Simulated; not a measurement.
`[SnH3][SnH3]` + `OC(F)(F)F` → `FC(F)(F)[O][SnH3]` + `[SnH4]` at 298.15 K and 1 bar (cleavage of the Sn–Sn bond).

Isolated molecules relaxed with PBE0-D4/def2-TZVP; ΔE leaves out vibrations. CCSD(T)/CBS is the MP2 limit (def2-TZVPP, def2-QZVPP) plus CCSD(T) − MP2 in def2-TZVPP, frozen cores. Elements past krypton have def2 core potentials. For Sn outer-core shells are correlated without core-valence functions, which leaves a few kJ/mol of doubt a bond. Each species was taken in one conformer, which may not be the lowest.

```tsv
species	CCSD(T)/CBS energy (Eh)	H − E (kJ/mol)	S (J/(mol·K))
`[SnH3][SnH3]`	-431.62947	124.3	327.9
`OC(F)(F)F`	-413.21409	90.7	289.8
`FC(F)(F)[O][SnH3]`	-628.44046	124.6	376.6
`[SnH4]`	-216.39156	79.6	228.5
```

H − E and S are ideal-gas, rigid-rotor, harmonic terms from PBE0-D4/def2-TZVP, for one conformer and one mirror image of each species. 1 Eh = 2625.50 kJ/mol, R = 8.31446 J/(mol·K).

Problem. By hand: ΔE, ΔH, ΔS and ΔG.

Solution. ΔE = (-628.44046) + (-216.39156) − (-431.62947) − (-413.21409) = 0.01154 Eh = 30.3 kJ/mol. Δ(H − E) = 124.6 + 79.6 − 124.3 − 90.7 = -10.8, so ΔH = 19.5 kJ/mol. ΔS = 376.6 + 228.5 − 327.9 − 289.8 = -12.6 J/(mol·K). ΔG = 19.5 − 298.15 × (-12.6)/1000 = 23.3 kJ/mol.

Problem. By hand: the equilibrium constant, and the temperature at which ΔG would vanish if ΔH and ΔS stayed fixed.

Solution. log₁₀ K = −ΔG/(RT ln 10) = -4.1. ΔH and −TΔS have one sign here, so there is no such temperature.

The number of gas molecules stays the same, so ΔS is small and ΔH decides. A doubt of 5 kJ/mol in ΔE shifts log₁₀ K by 0.9 here. Other conformers and mirror images would add mixing entropy, several J/(mol·K) or more a flexible species. Modes under 60 cm⁻¹, often nearly free rotors, make the harmonic entropy too high. These are equilibria of isolated gas molecules and say nothing of rates. Largest T1 diagnostic: 0.013 (customary marks: 0.02 for closed shells, 0.045 for open ones).

ΔS is within the doubt of such terms, so its sign, and with it that verdict, could turn.

Wall times of runs on species here (5 to 9 atoms): PBE0-D4/def2-TZVPP single point (4 runs), 0.6 to 3.5 s each; MP2/def2-QZVPP single point (3 runs), 4.8 to 22 s each; PBE0-D4/def2-TZVP relaxation (4 runs), 2.6 to 47 s each; PBE0-D4/def2-TZVP vibrational analysis (4 runs), 22 s to 2.8 min each. They ran on 2 to 4 threads of various AMD EPYC and Arm Neoverse processors (where recorded). Some hosts were shared with other jobs. The program was a development build.
